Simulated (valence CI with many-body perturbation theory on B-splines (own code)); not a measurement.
# Energy levels of Cf47+

Calculated by relativistic CI+MBPT: five valence electrons over a frozen Dirac-Fock core [Kr] 4d10, radial functions for each j: 7 s, 7 p, 7 d, 7 f, 4 g, 2 h, with the one-electron correlation potential Σ1 (screened to all orders), the two-electron term Σ2, the three-electron term Σ3, Breit, model QED; selected single and double excitations, second order for the rest, scaled by the run's own slope (own B-spline code, finite nucleus).

The last digits are not significant, and no measured levels were compared; by estimate large intervals hold to a few tenths of a per cent, small ones and those within an open d or f shell to about a per cent. Among the levels kept, up to 920 cm⁻¹ of a level comes from second order outside the variational space, and about a tenth of that is noise between levels of different J, which matters for small intervals. Only levels of the ground parity were solved; by the run's estimate the other parity begins above the list, which can be wrong where configurations are misplaced.

Levels 136 to 180 of 194, with energies above the lowest level, (4f5/2^5) J=5/2. "Leading %" is the weight of the configuration and term that name the level; weights of strongly mixed levels are sums over their largest components and can fall short. In the jj column 3d3/2^4 stands for four electrons in 3d with j = 3/2. Lifetimes count E1, E2, E3, M1 and M2 decay at the calculated energies, and are blank where another channel may lead or the interval is too uncertain; long ones can be off by a factor of two.

```tsv
No.	Configuration	Term	J	E (cm⁻¹)	Leading %	Lifetime	Second component	Leading jj
136	4f5	2G°	7/2	666010	33	4.16 μs	21 % 4f5 4G°	4f5/2 4f7/2^4 (66 %)
137	4f5	2L°	15/2	666160	44		39 % 4f5 4I°	4f5/2^2 4f7/2^3 (81 %)
138	4f5	2P°	1/2	666330	43	5.23 μs	42 % 4f5 4D°	4f5/2 4f7/2^4 (54 %)
139	4f5	2M°	19/2	666800	47		34 % 4f5 4L°	4f5/2 4f7/2^4 (98 %)
140	4f5	2H°	9/2	668450	38	4.41 μs	26 % 4f5 4F°	4f5/2 4f7/2^4 (58 %)
141	4f5	2N°	21/2	668810	53		26 % 4f5 4M°	4f5/2 4f7/2^4 (97 %)
142	4f5	2G°	7/2	670010	44		17 % 4f5 4F°	4f5/2^2 4f7/2^3 (93 %)
143	4f5	4F°	3/2	670170	43		18 % 4f5 4D°	4f5/2^2 4f7/2^3 (89 %)
144	4f5	4G°	11/2	674170	27	5.43 μs	24 % 4f5 2H°	4f5/2 4f7/2^4 (73 %)
145	4f5	2H°	9/2	676760	32		23 % 4f5 4F°	4f5/2^2 4f7/2^3 (58 %)
146	4f5	4G°	11/2	681180	42		40 % 4f5 2I°	4f5/2^2 4f7/2^3 (86 %)
147	4f5	2I°	13/2	681820	46		31 % 4f5 2K°	4f5/2^2 4f7/2^3 (56 %)
148	4f5	4G°	5/2	683260	30		24 % 4f5 4D°	4f5/2^2 4f7/2^3 (78 %)
149	4f5	2F°	7/2	683860	34		33 % 4f5 2G°	4f5/2 4f7/2^4 (48 %)
150	4f5	2K°	15/2	695330	53		23 % 4f5 4I°	4f5/2 4f7/2^4 (63 %)
151	4f5	2H°	9/2	702470	42		26 % 4f5 2G°	4f5/2^2 4f7/2^3 (51 %)
152	4f5	4F°	5/2	702740	39	4.54 μs	23 % 4f5 4D°	4f5/2 4f7/2^4 (64 %)
153	4f5	2I°	13/2	702880	47		21 % 4f5 4H°	4f5/2 4f7/2^4 (72 %)
154	4f5	4G°	11/2	705850	35	4.24 μs	24 % 4f5 2I°	4f5/2 4f7/2^4 (70 %)
155	4f5	2D°	3/2	706430	31		22 % 4f5 2P°	4f5/2 4f7/2^4 (81 %)
156	4f5	2H°	9/2	712510	36	4.68 μs	28 % 4f5 2G°	4f5/2 4f7/2^4 (87 %)
157	4f5	2G°	7/2	719900	39		33 % 4f5 2F°	4f5/2^2 4f7/2^3 (54 %)
158	4f5	2F°	5/2	720460	53		26 % 4f5 2D°	4f5/2 4f7/2^4 (82 %)
159	4f5	2D°	3/2	727380	28	4.58 μs	25 % 4f5 2P°	4f5/2 4f7/2^4 (87 %)
160	4f5	2F°	7/2	728700	34		28 % 4f5 4G°	4f5/2^2 4f7/2^3 (61 %)
161	4f5	2F°	5/2	734800	55		28 % 4f5 2D°	4f5/2^2 4f7/2^3 (40 %)
162	4f5	2P°	1/2	734980	57		38 % 4f5 4D°	4f5/2^2 4f7/2^3 (58 %)
163	4f5	2K°	15/2	740770	66		26 % 4f5 2L°	4f5/2^2 4f7/2^3 (64 %)
164	4f5	2H°	11/2	747280	50		23 % 4f5 2I°	4f5/2 4f7/2^4 (90 %)
165	4f5	2P°	3/2	747740	34		33 % 4f5 2D°	4f5/2^2 4f7/2^3 (50 %)
166	4f5	2F°	5/2	748020	31	3.42 μs	24 % 4f5 4G°	4f5/2 4f7/2^4 (75 %)
167	4f5	2G°	9/2	753140	38		32 % 4f5 2H°	4f5/2^2 4f7/2^3 (46 %)
168	4f5	4I°	13/2	757660	33		23 % 4f5 2I°	4f5/2 4f7/2^4 (84 %)
169	4f5	2G°	7/2	768090	26	3.56 μs	24 % 4f5 4D°	4f5/2 4f7/2^4 (83 %)
170	4f5	2H°	11/2	769710	56		20 % 4f5 2I°	4f5/2^2 4f7/2^3 (49 %)
171	4f5	2G°	9/2	770470	43		34 % 4f5 2H°	4f5/2^2 4f7/2^3 (77 %)
172	4f5	2H°	11/2	789350	52		26 % 4f5 2I°	4f5/2 4f7/2^4 (62 %)
173	4f5	4D°	7/2	792620	25	4.24 μs	20 % 4f5 2G°	4f5/2 4f7/2^4 (77 %)
174	4f5	2L°	17/2	794560	59	5.05 μs	24 % 4f5 2M°	4f5/2 4f7/2^4 (93 %)
175	4f5	2P°	3/2	801000	57		37 % 4f5 2D°	4f5/2^2 4f7/2^3 (77 %)
176	4f5	2I°	13/2	801290	52	5.22 μs	27 % 4f5 2K°	4f5/2 4f7/2^4 (94 %)
177	4f5	2G°	9/2	804270	28	4.90 μs	28 % 4f5 4G°	4f5/2 4f7/2^4 (89 %)
178	4f5	2K°	15/2	805980	56	4.64 μs	20 % 4f5 2L°	4f5/2 4f7/2^4 (64 %)
179	4f5	4F°	3/2	823880	29	4.51 μs	24 % 4f5 2D°	4f5/2 4f7/2^4 (85 %)
180	4f5	2F°	5/2	824910	50		36 % 4f5 2D°	4f5/2 4f7/2^4 (55 %)
```

Where two levels of one J and parity lie close, their mixing, g and order are uncertain.

The calculation behind this took 5.1 min of wall time on one thread of Intel Xeon at 2.3 GHz. The host was shared with other jobs.
